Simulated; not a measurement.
Values are calculated unless marked as measured or tabulated.
Valence configurations of Db (all share [Rn]). Level of theory: Dirac Kohn-Sham, PBE, spin-unpolarised, spherical densities, finite nucleus; open shells fill j = l - 1/2 first; Fermi nuclear charge, rms radius 5.96 fm (estimated from 0.836 A^(1/3) + 0.57 fm) (a radial shooting solver on a logarithmic mesh with Libxc functionals). Energies are relative to 5f14 6d3 7s2; eigenvalues in eV.

\begin{tabular}{lrrrrrr}
valence & E (eV) & e(5f5/2) & e(5f7/2) & e(6d3/2) & e(7p1/2) & e(7s1/2) \\ \hline
5f14 6d3 7s2 & 0.000 & -24.081 & -20.754 & -3.213 & - & -6.106 \\
5f13 6d4 7s2 & 19.537 & -29.083 & -25.636 & -4.093 & - & -6.378 \\
5f13 6d2 7s2 7p2 & 25.695 & -34.749 & -31.292 & -7.855 & -3.704 & -8.834 \\
5f13.5 6d3.5 7s2 & 9.268 & -26.577 & -23.190 & -3.655 & - & -6.250 \\
5f13 6d3 7s2 7p1 & 22.088 & -31.859 & -28.408 & -5.968 & -2.899 & -7.637 \\
5f14 6d3 7s1 7p1 & 4.194 & -25.268 & -21.940 & -4.153 & -2.569 & -6.847 \\
5f14 6d2.5 7s2 7p0.5 & 0.715 & -25.353 & -22.023 & -4.052 & -2.400 & -6.698 \\
5f14 6d4 7s1 & 3.015 & -22.964 & -19.639 & -2.639 & - & -5.767 \\
5f13.5 6d3 7s2 7p0.5 & 10.199 & -27.900 & -24.511 & -4.543 & -2.444 & -6.865 \\
5f14 6d2 7s1 7p2 & 6.223 & -27.830 & -24.496 & -5.795 & -3.305 & -7.946 \\
\end{tabular}

NIST lists [Rn] 5f14 6d3 7s2 as the ground configuration; this level of theory agrees among the configurations tried. The energies are those of spherical spin-averaged densities, not of single terms.

Timing: 10 timed runs behind this needed 0.23 to 0.29 s of wall time each (median 0.28 s), on one thread (processor not recorded).
